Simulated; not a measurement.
Gas-phase electronic energies from the program, PBE0-D4/def2-TZVP geometries. CBS: MP2 limit from def2 TZ/QZ plus the TZ coupled-cluster correction, frozen cores. This one scheme is used for every species. DFT in def2-TZVPP. Each species was taken in one conformer, which may not be the lowest.

Consider the redistribution: `C[O][AlH][F]` + `[SiH3]OB(Cl)Cl` → `C[O][Al]([F])[O][SiH3]` + `ClBCl`.

`C[O][AlH][F]`:

```xyz
8

C    -0.037   -0.910    0.913
O     0.459   -0.299   -0.242
Al    0.146    1.052   -1.174
F    -1.073    2.078   -0.750
H     0.754   -0.985    1.665
H    -0.876   -0.358    1.351
H    -0.378   -1.924    0.681
H     1.005    1.346   -2.445
```

`[SiH3]OB(Cl)Cl`:

```xyz
8

Si   -0.857    0.820   -0.446
O    -0.284   -0.674    0.026
B     0.888   -1.088    0.506
Cl    2.221    0.041    0.758
Cl    1.127   -2.776    0.898
H    -0.814    1.750    0.706
H    -2.250    0.594   -0.886
H    -0.030    1.333   -1.563
```

`C[O][Al]([F])[O][SiH3]`:

```xyz
12

C    -0.623   -2.344   -0.467
O    -0.958   -1.230   -1.247
Al   -0.660    0.408   -1.139
F    -1.262    1.376   -2.316
O     0.219    1.073    0.114
Si    1.033    1.967    1.201
H    -0.049   -3.057   -1.065
H    -1.534   -2.844   -0.124
H    -0.027   -2.077    0.413
H     0.082    2.778    2.006
H     1.794    1.073    2.112
H     1.985    2.877    0.512
```

`ClBCl`:

```xyz
4

Cl   -1.430   -0.410   -0.765
B     0.010   -0.037    0.127
Cl    1.322    0.811   -0.625
H     0.098   -0.365    1.264
```

CCSD(T)/CBS gives -20.7 kJ/mol.

Problem. Another level gave -12.3 kJ/mol. Which?
A. r2SCAN-D4/def2-TZVPP
B. ωB97M-V/def2-TZVPP
C. PBE-D4/def2-TZVPP
D. CCSD/def2-TZVPP

Solution. B. ωB97M-V -12.3, r2SCAN-D4 -16.7, CCSD/def2-TZVPP -23.0, PBE-D4 -7.6 kJ/mol.

Largest T1 diagnostic among the species: 0.013.

In def2-TZVPP, CCSD(T) changes the Hartree–Fock value by +6.1 kJ/mol (the triples alone add +2.4 kJ/mol) and MP2 changes it by +5.3 kJ/mol. The D4 term adds +3.9 kJ/mol with B3LYP and +1.8 kJ/mol with PBE0; it sums over pairs of atoms, weighted by their polarisabilities, and B3LYP, whose exchange is more repulsive, gets the larger term. From PBE to PBE0 (25 % exact exchange), in def2-TZVPP and without D4, ΔE moves by −3.7 kJ/mol.

B3LYP here is the variant with VWN-RPA as its local correlation; programs differ in this.

CCSD(T)/CBS has its own doubt, a few kJ/mol and more with outer-core shells, so smaller differences from it don't rank the levels.

Wall-clock times of runs on species here (4 to 12 atoms): PBE-D4/def2-TZVPP single point (4 runs), 1 to 3.7 s each on 2 to 4 threads, plus one NVIDIA H100 GPU for one of the runs; r2SCAN-D4/def2-TZVPP single point (4 runs), 1.8 to 8 s each on 2 to 4 threads, plus one NVIDIA H100 GPU for one of the runs; PBE0-D4/def2-TZVP relaxation (4 runs), 8 to 78 s each on 2 to 4 threads, plus one NVIDIA H100 GPU for one of the runs; PBE0-D4/def2-TZVP vibrational analysis (3 runs), 13 s to 2.5 min each on 2 to 4 threads. They ran on AMD EPYC 7R13 or Arm Neoverse V2 (where recorded). Some hosts and some GPUs were shared, and the program was a development build.
